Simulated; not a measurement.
Program: an electronic-structure code. Geometries: PBE0-D4/def2-TZVP. ΔE: electronic, gas phase. CCSD(T)/CBS adds triple-zeta CCSD(T) − MP2 to the extrapolated MP2 energy (def2 sets, frozen cores). This one scheme is used for every species. DFT in def2-TZVPP. B3LYP here is the variant with VWN-RPA as its local correlation; programs differ in this. Elements past krypton have def2 core potentials. For Sn outer-core shells are correlated without core-valence functions, which leaves a few kJ/mol of doubt a bond. Each species was taken in one conformer, which may not be the lowest.

Consider the ligand exchange at the Sn–C bond: `O=[CH][SnH2][OH]` + H–F → `[OH][SnH2][F]` + `C=O`.

`O=[CH][SnH2][OH]`:

Cartesian coordinates in Å:
```
O -0.371 1.535 -1.292
C 0.163 1.411 -0.225
Sn 0.212 -0.623 0.636
O -0.736 -1.588 -0.784
H 0.605 2.298 0.283
H -0.678 -0.784 2.085
H 1.783 -1.277 0.779
H -0.977 -0.970 -1.482
```

H–F:

```xyz
2

F     0.414   -0.119    0.161
H    -0.414    0.119   -0.161
```

`[OH][SnH2][F]`:

Z-matrix (Å, degrees):
```
Sn
F 1 1.922
O 1 1.948 2 105.3
H 1 1.692 2 107.5 3 112.7
H 1 1.701 2 104.3 3 -117.9
H 3 0.960 1 114.0 2 -61.1
```

`C=O`:

Cartesian coordinates in Å:
```
C 0.000 -0.003 -0.004
O 0.115 0.644 0.995
H -0.227 -1.088 0.021
H 0.113 0.447 -1.011
```

| level | ΔE (kcal/mol) | difference from CCSD(T)/CBS |
| --- | --- | --- |
| revPBE-D4 | -19.3 | 1.9 |
| BLYP-D4 | -21.5 | -0.3 |
| B3LYP-D4 | -22.0 | -0.8 |
| ωB97M-V | -22.2 | -1.0 |
| PBE | -20.4 | 0.8 |
| r2SCAN | -22.1 | -0.9 |
| MP2/def2-SVP | -25.0 | -3.8 |
| CCSD(T)/def2-TZVPP | -20.6 | 0.6 |
| SCS-MP2/def2-QZVPP | -23.1 | -1.9 |
| MP2/CBS(def2) | -21.3 | -0.1 |
| CCSD(T)/CBS | -21.2 | 0 |

Largest T1 diagnostic among the species: 0.016.

The D4 term adds +1.5 kcal/mol with B3LYP and +0.8 kcal/mol with PBE0; it sums over pairs of atoms, weighted by their polarisabilities, and B3LYP, whose exchange is more repulsive, gets the larger term. Leaving LDA and LC-ωPBE aside and taking each functional with its dispersion term where it has one, the values, not all of them listed here, spread over 5.4 kcal/mol, from B97M-V to revPBE-D4. LDA lies +3.3 kcal/mol from PBE without D4.

CCSD(T)/CBS has its own doubt, a few kJ/mol and more with outer-core shells, so smaller differences from it don't rank the levels.

Wall-clock times of runs on species here (2 to 8 atoms): revPBE-D4/def2-TZVPP single point (4 runs), 0.15 to 2.5 s each; PBE0-D4/def2-TZVPP single point (4 runs), 0.15 to 3.4 s each; B3LYP-D4/def2-TZVPP single point (4 runs), 0.25 to 5 s each; wB97M-V/def2-TZVPP single point (4 runs), 0.55 to 13 s each; CCSD(T)/def2-QZVPP single point (2 runs), 0.75 to 7 s each; PBE0-D4/def2-TZVP vibrational analysis (4 runs), 1.2 s to 2.3 min each. They ran on 2 threads of AMD EPYC 7R13 or Arm Neoverse V2 (where recorded). Some hosts were shared, so the times are rough. The program was a development build.
